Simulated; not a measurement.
Results at the PBE0-D4/def2-TZVP geometry: LUMO energy (B3LYP/def2-TZVPP) -1.09 eV; HOMO–LUMO gap (B3LYP/def2-TZVPP) 6.08 eV; LUMO energy (PBE/def2-TZVPP) -1.83 eV.

Problem. Which molecule gave them?
A. `NC=C=C(F)F`
B. `B[C@@H]1C[Si@@H]1F`
C. `BC[SiH](C)F`
D. `[NH2][AlH][GaH2]`

Solution. B. The others give `BC[SiH](C)F`: -1.69, 7.02, -2.45; `NC=C=C(F)F`: -0.23, 6.29, -0.93; `[NH2][AlH][GaH2]`: -2.30, 4.41, -2.85.

B3LYP here is the variant with VWN-RPA as its local correlation; programs differ in this.

Wall time of a run on species here: PBE0-D4/def2-TZVP vibrational analysis, 80 s. It ran on 2 threads of AMD EPYC 7B13. Shared host; development build.
